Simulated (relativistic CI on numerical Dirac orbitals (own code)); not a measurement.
**Level scheme of Lr XI**

Computed by Dirac-Coulomb-Breit CI, KLI orbitals optimised for each configuration, a model potential for QED, unscaled Slater integrals (own radial code, finite nucleus).

Configurations in the expansion (outside the closed core [Xe] 4f14 5d10): 5f7 6s2 6p6, 5f9 6s2 6p4, 5f8 6s2 6p5, 5f9 6s 6p5, 5f8 6s 6p6, 5f6 6s2 6p6 7s, 5f6 6s2 6p6 8s, 5f8 6p6 7s. Levels of other configurations are missing.

```csv
No.,Configuration,Term,J,E (eV),%,Next component (%),jj configuration (%)
1,5f9(6H°) 6p4(3P),8I°,19/2,0.0000,48,38 6K°,5f7/2^3 6p3/2^2 (62)
2,5f9(6H°) 6p4(1D),6I°,17/2,1.4030,32,31 8H°,5f7/2^3 6p3/2^2 (50)
3,5f9(4F°) 6p4(3P),6G°,13/2,1.5130,38,23 4H°,5f7/2^3 6p3/2^2 (70)
4,5f9(6H°) 6p4(3P),6H°,15/2,1.5691,45,15 4I°,5f7/2^3 6p3/2^2 (51)
5,5f9(4G°) 6p4(3P),6H°,15/2,1.8497,36,28 8G°,5f7/2^3 6p3/2^2 (64)
6,5f9(4F°) 6p4(3P),6F°,11/2,2.4958,26,22 4G°,5f7/2^3 6p3/2^2 (61)
7,5f9(4F°) 6p4(3P),4D°,7/2,2.6517,25,17 4F°,5f7/2^3 6p3/2^2 (78)
8,5f9(4G°) 6p4(3P),6G°,13/2,2.6819,30,19 4H°,5f7/2^3 6p3/2^2 (58)
9,5f9(6H°) 6p4(3P),8I°,17/2,2.8862,29,24 6K°,5f5/2^5 5f7/2^4 6p3/2^2 (56)
10,5f9(6H°) 6p4(3P),8H°,15/2,2.9088,19,19 8I°,5f5/2^5 5f7/2^4 6p3/2^2 (66)
11,5f9(6F°) 6p4(1D),6G°,13/2,2.9506,25,18 8G°,5f7/2^3 6p3/2^2 (50)
12,5f9(4F°) 6p4(1D),4F°,9/2,3.1040,24,16 6F°,5f7/2^3 6p3/2^2 (63)
13,5f9(4G°) 6p4(3P),6G°,11/2,3.4357,19,17 8H°,5f7/2^3 6p3/2^2 (44)
14,5f9(2P°) 6p4(3P),4P°,5/2,3.4389,15,13 6D°,5f7/2^3 6p3/2^2 (68)
15,5f9(2D°) 6p4(3P),4P°,1/2,3.4446,25,18 2P°,5f7/2^3 6p3/2^2 (78)
16,5f9(6H°) 6p4(1D),6F°,11/2,3.6078,25,17 4G°,5f5/2^5 5f7/2^4 6p3/2^2 (48)
17,5f9(6H°) 6p4(1D),6H°,13/2,3.6672,28,25 8H°,5f5/2^5 5f7/2^4 6p3/2^2 (59)
18,5f9(6H°) 6p4(1D),6F°,9/2,3.6981,18,16 8G°,5f7/2^3 6p3/2^2 (42)
19,5f9(6F°) 6p4(1D),6G°,11/2,4.0958,18,16 8G°,5f5/2^5 5f7/2^4 6p3/2^2 (47)
20,5f9(6F°) 6p4(1D),6F°,9/2,4.1126,17,14 8F°,5f5/2^5 5f7/2^4 6p3/2^2 (45)
21,5f9(6H°) 6p4(1D),6F°,7/2,4.3020,15,14 4D°,5f7/2^3 6p3/2^2 (50)
22,5f9(2K°) 6p4(3P),4L°,19/2,4.3024,25,16 6K°,5f5/2^5 5f7/2^4 6p3/2^2 (54)
23,5f9(6F°) 6p4(3P),8D°,7/2,4.3271,25,20 6D°,5f5/2^5 5f7/2^4 6p3/2^2 (49)
24,5f9(4G°) 6p4(3P),6F°,5/2,4.3964,13,13 4D°,5f5/2^5 5f7/2^4 6p3/2^2 (48)
25,5f9(6H°) 6p4(3P),6H°,11/2,4.4291,19,17 4G°,5f5/2^5 5f7/2^4 6p3/2^2 (51)
26,5f9(4D°) 6p4(3P),6P°,3/2,4.4366,19,17 8D°,5f7/2^3 6p3/2^2 (51)
27,5f9(6H°) 6p4(3P),6H°,13/2,4.5369,20,18 6I°,5f5/2^5 5f7/2^4 6p3/2^2 (71)
28,5f9(6H°) 6p4(3P),4I°,15/2,4.5985,25,20 6H°,5f5/2^5 5f7/2^4 6p3/2^2 (47)
29,5f9(4G°) 6p4(3P),6F°,3/2,4.6280,23,16 8G°,5f5/2^5 5f7/2^4 6p3/2^2 (55)
30,5f9(4G°) 6p4(3P),6G°,7/2,4.6529,19,14 8H°,5f5/2^5 5f7/2^4 6p3/2^2 (42)
31,5f9(4G°) 6p4(3P),6G°,9/2,4.6593,15,15 8H°,5f5/2^5 5f7/2^4 6p3/2^2 (57)
32,5f9 6s2 6p4,4D°,5/2,4.8065,13,13 4F°,5f7/2^3 6p3/2^2 (42)
33,5f9(6F°) 6p4(3P),8D°,5/2,4.8630,17,13 6P°,5f5/2^5 5f7/2^4 6p3/2^2 (40)
34,5f9(6H°) 6p4(3P),4H°,11/2,4.9633,15,14 6G°,5f5/2^5 5f7/2^4 6p3/2^2 (55)
35,5f9(4G°) 6p4(3P),6F°,1/2,4.9987,36,33 8G°,5f5/2^5 5f7/2^4 6p3/2^2 (44)
36,5f9(6H°) 6p4(3P),6I°,17/2,5.0824,19,13 4L°,5f5/2^5 5f7/2^4 6p3/2^2 (69)
37,5f9(4P°) 6p4(3P),6D°,9/2,5.1024,19,18 4F°,5f7/2^3 6p3/2^2 (42)
38,5f9(4K°) 6p4(3P),6L°,21/2,5.1480,34,30 4M°,5f5/2^5 5f7/2^4 6p3/2^2 (96)
39,5f9(4I°) 6p4(1S),4I°,15/2,5.2828,19,14 4K°,5f5/2^5 5f7/2^4 6p3/2^2 (58)
40,5f9(6F°) 6p4(3P),4D°,7/2,5.2859,19,11 2F°,5f7/2^3 6p3/2^2 (48)
41,5f9(4M°) 6p4(3P),6N°,25/2,5.3029,56,36 4O°,5f5/2^5 5f7/2^4 6p3/2^2 (85)
42,5f9(6F°) 6p4(3P),6D°,3/2,5.3410,27,14 4P°,5f5/2^5 5f7/2^4 6p3/2^2 (49)
43,5f9(4G°) 6p4(3P),4H°,13/2,5.3512,17,14 6G°,5f5/2^5 5f7/2^4 6p3/2^2 (51)
44,5f9(6H°) 6p4(1S),6H°,15/2,5.3514,30,15 4I°,5f7/2^3 6p3/2^2 (45)
45,5f9(6F°) 6p4(1D),6F°,5/2,5.3639,17,14 4G°,5f5/2^5 5f7/2^4 6p3/2^2 (60)
46,5f9(6H°) 6p4(3P),4G°,9/2,5.4533,21,15 4F°,5f5/2^5 5f7/2^4 6p3/2^2 (52)
47,5f9 6s2 6p4,2H°,9/2,5.4952,13,12 2G°,5f5/2^5 5f7/2^4 6p3/2^2 (56)
48,5f9(6F°) 6p4(3P),6F°,11/2,5.4967,23,15 4G°,5f5/2^5 5f7/2^4 6p3/2^2 (44)
49,5f9(4L°) 6p4(3P),6M°,23/2,5.5328,41,30 4N°,5f5/2^5 5f7/2^4 6p3/2^2 (90)
50,5f9(4G°) 6p4(3P),6G°,3/2,5.6426,24,19 4F°,5f5/2^5 5f7/2^4 6p3/2^2 (43)
51,5f9(4F°) 6p4(3P),6G°,13/2,5.7073,12,12 4K°,5f5/2^5 5f7/2^4 6p3/2^2 (61)
52,5f9(6F°) 6p4(3P),4G°,7/2,5.7231,14,11 2F°,5f5/2^5 5f7/2^4 6p3/2^2 (56)
53,5f9(6F°) 6p4(3P),4F°,9/2,5.7373,23,13 6D°,5f5/2^5 5f7/2^4 6p3/2^2 (40)
54,5f9(6P°) 6p4(3P),8D°,11/2,5.7697,23,23 6F°,5f5/2^5 5f7/2^4 6p3/2^2 (44)
55,5f9(6F°) 6p4(3P),4D°,3/2,5.8799,28,16 6F°,5f5/2^5 5f7/2^4 6p3/2^2 (60)
56,5f9 6s2 6p4,6G°,5/2,5.9313,14,13 4D°,5f5/2^5 5f7/2^4 6p3/2^2 (64)
57,5f9 6s2 6p4,4D°,7/2,5.9809,13,12 6G°,5f5/2^5 5f7/2^4 6p3/2^2 (45)
58,5f9(2F°) 6p4(3P),4G°,11/2,6.0381,19,10 6G°,5f5/2^5 5f7/2^4 6p3/2^2 (54)
59,5f9(4F°) 6p4(3P),6D°,1/2,6.0538,26,21 4D°,5f5/2^5 5f7/2^4 6p3/2^2 (69)
60,5f9(4K°) 6p4(1D),4L°,19/2,6.0744,30,22 6K°,5f5/2^5 5f7/2^4 6p3/2^2 (82)
61,5f9(4P°) 6p4(3P),4D°,7/2,6.1104,15,11 6P°,5f5/2^5 5f7/2^4 6p3/2^2 (40)
62,5f9(2H°) 6p4(3P),4I°,15/2,6.1525,16,13 6I°,5f5/2^5 5f7/2^4 6p3/2^2 (64)
63,5f9(4K°) 6p4(3P),4K°,17/2,6.2277,34,17 4L°,5f5/2^5 5f7/2^4 6p3/2^2 (86)
64,5f9(6H°) 6p4(3P),4G°,11/2,6.2612,12,11 4H°,5f5/2^5 5f7/2^4 6p3/2^2 (71)
65,5f9(4H°) 6p4(1D),4K°,17/2,6.3469,23,19 4L°,5f5/2^5 5f7/2^4 6p3/2^2 (85)
66,5f9(4D°) 6p4(3P),4F°,9/2,6.3579,14,12 6D°,5f5/2^5 5f7/2^4 6p3/2^2 (50)
67,5f9(4M°) 6p4(1D),4L°,19/2,6.4024,41,17 4M°,5f5/2^5 5f7/2^4 6p3/2^2 (84)
68,5f9(4L°) 6p4(3P),4M°,21/2,6.4202,37,34 6L°,5f5/2^5 5f7/2^4 6p3/2^2 (86)
69,5f9(2G°) 6p4(3P),4H°,13/2,6.4723,15,13 6G°,5f5/2^5 5f7/2^4 6p3/2^2 (38)
70,5f9(6F°) 6p4(3P),8D°,3/2,6.4888,18,12 2D°,5f7/2^3 6p3/2^2 (37)
```

Energies count from the lowest computed level; ° marks odd parity. Percentages are summed over parent terms; the parents shown are those of the largest component, closed shells are left out there. Filled j subshells are mostly left out of the jj labels.

The mean weight of the leading LS term, summed over parents, in these 70 levels is 24 %, and that of the leading jj configuration (from the same eigenvectors) 57 %, so jj coupling describes them better and the LS labels are nominal.

At this charge energies of transitions that change n are usually good to better than 1 %, and those within a shell (Δn = 0) to a few per cent. Terms inside the open d or f shell come out 10 to 20 % too wide with unscaled integrals. Levels and lines within the n = 5 or 6 shells can be off by up to 10 % or somewhat more, and those that change n by about 2 %, since core polarisation is missing. The computed lowest level isn't the tabulated ground level, which NIST ASD gives as 5f7 8S°7/2.

LS names give the leading component of a level, which can be under half, so a name can repeat, a term be missing and a line seem to break the LS rules.

Timing: the calculation behind this took 15 s of wall time on one thread (processor not recorded).
